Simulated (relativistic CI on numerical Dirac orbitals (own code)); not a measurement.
## Level scheme of Cf XXXI

Computed by Dirac-Coulomb-Breit CI, orbitals from a KLI potential per configuration, model QED (radiative potential, 1s self-energy scaled to tabulated hydrogen-like ionisation energies), unscaled Slater integrals (own radial code, finite nucleus).

Configurations in the expansion (outside the closed core [Kr] 4d10 4f14): 5s²5p⁶, 5s²5p⁵5d, 5s5p⁶5d, 5s²5p⁵5f, 5s²5p⁵5g, 5s5p⁶5f, 5s²5p⁵6s, 5s5p⁶5g, 5s²5p⁵6p, 5p⁶5d², 5p⁵5d³, 5p⁵5d²5f, 5p⁵5d²5g, 5p⁵5d²6s. Double excitations out of closed p, d and f shells are left out; levels of such configurations are missing from the list, as are those of other unlisted configurations, and high levels can miss mixing partners. These lack a partner that the ground configuration has and come out too high: 5s²5p⁵6p.

```csv
No.,Configuration,Term,J,E (eV),%,Next component (%)
1,5s²5p⁶,¹S,0,0.000,100,
2,5s²5p⁵5d,³P°,0,115.421,100,
3,5s²5p⁵5d,³P°,1,118.922,71,28 ³D°
4,5s²5p⁵5d,³F°,3,120.779,56,36 ¹F°
5,5s²5p⁵5d,³D°,2,121.717,54,19 ³F°
6,5s²5p⁵5d,³F°,4,135.865,100,
7,5s²5p⁵5d,¹D°,2,137.703,48,42 ³P°
8,5s²5p⁵5d,³D°,3,141.448,69,30 ¹F°
9,5s²5p⁵5d,¹P°,1,154.187,50,32 ³D°
10,5s²5p⁵5d,³F°,2,221.326,73,22 ¹D°
11,5s²5p⁵5d,¹P°,1,234.926,49,40 ³D°
12,5s²5p⁵5d,³P°,2,239.715,45,38 ³D°
13,5s²5p⁵5d,³F°,3,241.256,42,35 ¹F°
14,5s²5p⁵5f,³D,1,285.129,84,16 5s5p⁶5d ³D
15,5s²5p⁵5f,³D,2,289.284,67,21 ³F
16,5s²5p⁵5f,³G,4,293.061,57,38 ¹G
17,5s²5p⁵5f,³F,3,294.437,59,23 ³D
18,5s²5p⁵5f,³G,5,295.503,100,
19,5s²5p⁵5f,¹F,3,296.672,60,24 ³D
20,5s²5p⁵5f,³F,4,300.144,69,28 ¹G
21,5s²5p⁵5f,¹D,2,302.720,59,35 ³F
22,5s5p⁶5d,³D,1,314.662,84,16 5s²5p⁵5f ³D
23,5s5p⁶5d,³D,2,315.197,59,29 ¹D
24,5s²5p⁵6s,³P°,2,321.088,100,
25,5s²5p⁵6s,¹P°,1,322.663,66,34 ³P°
26,5s5p⁶5d,³D,3,328.793,94,3 5s²5p⁵5f ³F
27,5s5p⁶5d,¹D,2,333.564,71,27 ³D
28,5s²5p⁵6p,³P,1,359.347,48,33 ³S
29,5s²5p⁵6p,³D,2,359.979,50,34 ¹D
30,5s²5p⁵5f,³G,3,394.988,72,19 ¹F
31,5s²5p⁵5f,³F,2,399.647,43,36 ¹D
32,5s²5p⁵5f,³D,3,400.374,52,30 ³F
33,5s²5p⁵5f,³G,4,400.387,40,34 ¹G
34,5s²5p⁵6p,³D,3,402.637,100,
35,5s²5p⁵6p,¹P,1,402.664,55,36 ³S
36,5s²5p⁵6p,³P,2,404.846,67,33 ¹D
37,5s²5p⁵6p,¹S,0,408.984,62,38 ³P
38,5s²5p⁵6s,³P°,0,424.065,100,
39,5s²5p⁵6s,³P°,1,424.742,66,34 ¹P°
40,5s²5p⁵5g,³F°,2,434.193,97,3 5s5p⁶5f ³F°
41,5s²5p⁵5g,³F°,3,436.198,76,13 ³G°
42,5s²5p⁵5g,³H°,6,437.218,100,
43,5s²5p⁵5g,³H°,5,438.149,56,40 ¹H°
44,5s²5p⁵5g,³F°,4,438.889,45,32 ³G°
45,5s²5p⁵5g,¹G°,4,440.690,42,30 ³G°
46,5s²5p⁵5g,³G°,5,441.418,68,26 ¹H°
47,5s²5p⁵5g,¹F°,3,442.096,56,43 ³G°
48,5s²5p⁵6p,³D,1,462.461,73,24 ¹P
49,5s²5p⁵6p,³P,0,467.088,62,38 ¹S
50,5s5p⁶5f,³F°,3,485.530,76,21 ¹F°
51,5s5p⁶5f,³F°,2,485.763,97,3 5s²5p⁵5g ³F°
52,5s5p⁶5f,³F°,4,488.151,97,2 5s²5p⁵5g ³G°
53,5s5p⁶5f,¹F°,3,491.562,78,21 ³F°
54,5s²5p⁵6p,³P,1,506.187,51,28 ³S
55,5s²5p⁵6p,³D,2,506.634,49,33 ¹D
56,5s²5p⁵5g,³H°,4,540.836,71,17 ¹G°
57,5s²5p⁵5g,³H°,5,541.930,38,33 ¹H°
58,5s²5p⁵5g,³F°,4,542.087,55,25 ³G°
59,5s²5p⁵5g,³G°,3,543.554,42,34 ¹F°
60,5p⁶5d²,³F,2,624.367,74,22 ¹D
61,5s5p⁶5g,³G,3,629.779,100,
62,5s5p⁶5g,³G,4,629.827,95,4 ¹G
63,5s5p⁶5g,³G,5,629.969,100,
64,5p⁶5d²,³P,0,630.563,72,28 ¹S
65,5s5p⁶5g,¹G,4,630.605,86,9 5p⁶5d² ¹G
66,5p⁶5d²,³F,3,641.182,99,1 5p⁵5d²5f ³F
67,5p⁶5d²,³P,2,644.096,50,30 ¹D
68,5p⁶5d²,³P,1,645.002,99,1 5p⁵5d²5f ³P
69,5p⁶5d²,¹G,4,646.286,57,34 ³F
70,5p⁶5d²,³F,4,660.679,65,34 ¹G
```

Energies count from the lowest computed level; ° marks odd parity.

The mean weight of the leading LS term, summed over parents, in these 70 levels is 70 %, and that of the leading jj configuration (from the same eigenvectors) 94 %, so jj coupling describes them better and the LS labels are nominal.

At this charge energies of transitions that change n are usually good to better than 1 %, and those within a shell (Δn = 0) to a few per cent.

LS names give the leading component of a level, which can be under half, so a name can repeat, a term be missing and a line seem to break the LS rules.

Time and hardware: the run behind this needed 1.9 s of wall time on one thread of Intel Xeon Platinum 8375C (Ice Lake). The host was shared with other jobs.
